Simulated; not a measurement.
The numbers below are computed, except where a source is named.
Species: Eu2+. Configuration: [Xe] 4f5 6s2 (not the ground configuration). Level of theory: Dirac Kohn-Sham, PBE, spin-unpolarised, spherical densities, finite nucleus; open shells fill j = l - 1/2 first; Fermi nuclear charge, rms radius 5.1115 fm (a radial shooting solver on a logarithmic mesh with Libxc functionals).

Normalised radial functions P(r) = r R(r) (large component), r in bohr:

```
   r/bohr * 4d3/2, o 4f7/2, + 6s1/2 (the largest magnitude, 1.33, reaches the edge; | marks zero, & curves that meet)
 0.001243                             &
 0.001685                             &+
 0.002265                             &+
  0.00307                             &+
 0.004128                             &+
 0.005549                             &+
 0.007521                             &+
  0.01011                             &+
   0.0137                             &+
  0.01842                             &+
  0.02497                             &*
  0.03357                            +o *
   0.0455                           + o   *
  0.06117                           + o      *
   0.0829                           + |o         *
   0.1115                             + o            *
   0.1511                             | + o           *
   0.2031                             |  +    o  *
   0.2731                             &            o
   0.3701             *           +   |                 o
   0.4975  *                      +   |                     o
   0.6743   *                         |+                    o
   0.9066            *                |     +           o
    1.229                      *      |     +      o
    1.652                           & |      o
    2.239                  +          *  o
     3.01               +             *o
    4.079                   +         &
    5.484                         +   &
    7.433                            +&
    9.993                             &
```

4d3/2: eigenvalue -171.74 eV, 1 radial node at r = 0.270 bohr, <r> = 0.642 bohr, 90 % of the charge inside 0.963 bohr. 4f7/2 (empty): eigenvalue -34.004 eV, 0 radial nodes, <r> = 0.834 bohr, 90 % of the charge inside 1.40 bohr. 6s1/2: eigenvalue -17.889 eV, 5 radial nodes at r = 0.0272, 0.108, 0.280, 0.647, 1.57 bohr, <r> = 3.19 bohr, 90 % of the charge inside 4.53 bohr.

Cost: the run behind this took 0.2 s on one thread (processor not recorded).
